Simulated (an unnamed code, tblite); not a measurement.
Removing and adding an electron: `[H]/C=C/c1ccc(/C=C/c2ccc(/C=C/c3ccc(/C=C/c4ccc(/C=C/c5ccc(/C=C/c6ccc(/C=C/c7ccccc7)cc6)cc5)cc4)cc3)cc2)cc1`. The state is a singlet with charge 0. Geometry: r2SCAN-D4/def2-SVP. The unnamed code, gas phase; energy differences of separate SCF runs; the oxidised species was run as a doublet alone; the reduced species was run as a doublet alone.

The xTB rows come from tblite. Single mean-field runs in def2-SVP are fitted with def2-universal-jkfit.

```tsv
level	−HOMO (eV)	vertical IE (eV)	−LUMO (eV)	vertical EA (eV)	HOMO–LUMO gap (eV)	IE − EA (eV)
GFN1-xTB	10.57	11.53	8.96	7.98	1.61	3.55
GFN2-xTB	9.55	10.53	7.93	6.94	1.62	3.58
PBE-D4/def2-SVP	4.56	5.57	3.05	2.16	1.51	3.41
PBE0-D4/def2-SVP	5.26	5.99	2.48	1.86	2.78	4.13
```

   Raw xTB energy differences between charge states are shifted by several eV; the methods need an empirical correction for them. Sets without diffuse functions give affinities that are too small.

Hardware: 12 runs behind this (inputs of 100 atoms), on 1 to 4 threads of AMD EPYC 7R13, plus one NVIDIA H100 GPU for 6 of the runs. The unnamed code was a development build.
